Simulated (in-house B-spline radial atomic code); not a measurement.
Successive ionisation energies of neptunium; each step leads to the configuration of the next row (after the last: [Kr] 4d10 4f5/2(6) 4f7/2(6)). Dirac energy differences include first-order Breit, QED and recoil terms. NIST's values go from ground level to ground level; the uncertainty of those that are theory runs from under 0.1 % in few-electron ions to several per cent in heavy many-electron ones. Computed with an all-electron radial atomic-structure program (B-spline basis): Dirac-Hartree-Fock, jj configuration that fills j = l - 1/2 first, finite nuclei.

A number in brackets counts the electrons of a j subshell.

```json
{"ion": "Np17+", "configuration": "[Xe] 4f14 5d3/2(4) 5d5/2(4)", "ionisation energy (eV)": "409.7", "tabulated value (eV)": "408", "tabulated kind": "tabulated theory", "computed minus tabulated (eV)": "1.7", "highest orbital": "5d5/2", "largest mean radius (bohr)": "0.80936"}
{"ion": "Np18+", "configuration": "[Xe] 4f14 5d3/2(4) 5d5/2(3)", "ionisation energy (eV)": "437.3", "tabulated value (eV)": "438", "tabulated kind": "tabulated theory", "computed minus tabulated (eV)": "-0.7", "highest orbital": "5d5/2", "largest mean radius (bohr)": "0.80088"}
{"ion": "Np19+", "configuration": "[Xe] 4f14 5d3/2(4) 5d5/2(2)", "ionisation energy (eV)": "465.4", "tabulated value (eV)": "466", "tabulated kind": "tabulated theory", "computed minus tabulated (eV)": "-0.6", "highest orbital": "5d5/2", "largest mean radius (bohr)": "0.79269"}
{"ion": "Np20+", "configuration": "[Xe] 4f14 5d3/2(4) 5d5/2(1)", "ionisation energy (eV)": "493.9", "tabulated value (eV)": "495", "tabulated kind": "tabulated theory", "computed minus tabulated (eV)": "-1.1", "highest orbital": "5d5/2", "largest mean radius (bohr)": "0.78475"}
{"ion": "Np21+", "configuration": "[Xe] 4f14 5d3/2(4)", "ionisation energy (eV)": "?", "tabulated value (eV)": "?", "tabulated kind": "tabulated theory", "computed minus tabulated (eV)": "?", "highest orbital": "?", "largest mean radius (bohr)": "?"}
{"ion": "Np22+", "configuration": "[Xe] 4f14 5d3/2(3)", "ionisation energy (eV)": "565.1", "tabulated value (eV)": "565", "tabulated kind": "tabulated theory", "computed minus tabulated (eV)": "0.1", "highest orbital": "5d3/2", "largest mean radius (bohr)": "0.75127"}
{"ion": "Np23+", "configuration": "[Xe] 4f14 5d3/2(2)", "ionisation energy (eV)": "595.4", "tabulated value (eV)": "596", "tabulated kind": "tabulated theory", "computed minus tabulated (eV)": "-0.6", "highest orbital": "5d3/2", "largest mean radius (bohr)": "0.74429"}
{"ion": "Np24+", "configuration": "[Xe] 4f14 5d3/2(1)", "ionisation energy (eV)": "626.0", "tabulated value (eV)": "626", "tabulated kind": "tabulated theory", "computed minus tabulated (eV)": "0.0", "highest orbital": "5d3/2", "largest mean radius (bohr)": "0.7375"}
{"ion": "Np25+", "configuration": "[Xe] 4f14", "ionisation energy (eV)": "762.0", "tabulated value (eV)": "770", "tabulated kind": "tabulated theory", "computed minus tabulated (eV)": "-8.0", "highest orbital": "5p3/2", "largest mean radius (bohr)": "0.69398"}
{"ion": "Np26+", "configuration": "[Kr] 4d10 4f14 5s2 5p1/2(2) 5p3/2(3)", "ionisation energy (eV)": "794.9", "tabulated value (eV)": "810", "tabulated kind": "tabulated theory", "computed minus tabulated (eV)": "-15.1", "highest orbital": "5p3/2", "largest mean radius (bohr)": "0.68875"}
{"ion": "Np27+", "configuration": "[Kr] 4d10 4f14 5s2 5p1/2(2) 5p3/2(2)", "ionisation energy (eV)": "828.1", "tabulated value (eV)": "850", "tabulated kind": "tabulated theory", "computed minus tabulated (eV)": "-21.9", "highest orbital": "5p3/2", "largest mean radius (bohr)": "0.68403"}
{"ion": "Np28+", "configuration": "[Kr] 4d10 4f14 5s2 5p1/2(2) 5p3/2(1)", "ionisation energy (eV)": "861.7", "tabulated value (eV)": "880", "tabulated kind": "tabulated theory", "computed minus tabulated (eV)": "-18.3", "highest orbital": "5p3/2", "largest mean radius (bohr)": "0.6794"}
{"ion": "Np29+", "configuration": "[Kr] 4d10 4f14 5s2 5p1/2(2)", "ionisation energy (eV)": "?", "tabulated value (eV)": "?", "tabulated kind": "tabulated theory", "computed minus tabulated (eV)": "?", "highest orbital": "?", "largest mean radius (bohr)": "?"}
{"ion": "Np30+", "configuration": "[Kr] 4d10 4f14 5s2 5p1/2(1)", "ionisation energy (eV)": "1007.4", "tabulated value (eV)": "1020", "tabulated kind": "tabulated theory", "computed minus tabulated (eV)": "-12.6", "highest orbital": "5p1/2", "largest mean radius (bohr)": "0.61844"}
{"ion": "Np31+", "configuration": "[Kr] 4d10 4f14 5s2", "ionisation energy (eV)": "1107.2", "tabulated value (eV)": "1130", "tabulated kind": "tabulated theory", "computed minus tabulated (eV)": "-22.8", "highest orbital": "5s1/2", "largest mean radius (bohr)": "0.60286"}
{"ion": "Np32+", "configuration": "[Kr] 4d10 4f14 5s1", "ionisation energy (eV)": "1146.8", "tabulated value (eV)": "1170", "tabulated kind": "tabulated theory", "computed minus tabulated (eV)": "-23.2", "highest orbital": "5s1/2", "largest mean radius (bohr)": "0.59905"}
{"ion": "Np33+", "configuration": "[Kr] 4d10 4f14", "ionisation energy (eV)": "?", "tabulated value (eV)": "?", "tabulated kind": "tabulated theory", "computed minus tabulated (eV)": "?", "highest orbital": "?", "largest mean radius (bohr)": "?"}
{"ion": "Np34+", "configuration": "[Kr] 4d10 4f5/2(6) 4f7/2(7)", "ionisation energy (eV)": "1426.2", "tabulated value (eV)": "1360", "tabulated kind": "tabulated theory", "computed minus tabulated (eV)": "66.2", "highest orbital": "4f7/2", "largest mean radius (bohr)": "0.34461"}
```

**Question.** Fill in the row of Np21+.

**Answer.** ionisation energy (eV): 535.3; tabulated value (eV): 535; computed minus tabulated (eV): 0.3; highest orbital: 5d3/2; largest mean radius (bohr): 0.75892.

**Question.** Fill in the row of Np29+.

**Answer.** ionisation energy (eV): 969.2; tabulated value (eV): 980; computed minus tabulated (eV): -10.8; highest orbital: 5p1/2; largest mean radius (bohr): 0.62291.

**Question.** Fill in the row of Np33+.

**Answer.** ionisation energy (eV): 1361.8; tabulated value (eV): 1280; computed minus tabulated (eV): 81.8; highest orbital: 4f7/2; largest mean radius (bohr): 0.34674.

Time and hardware: 19 timed runs behind this needed 0.62 to 2.4 s of wall time each (median 0.91 s), on one thread (processor not recorded).
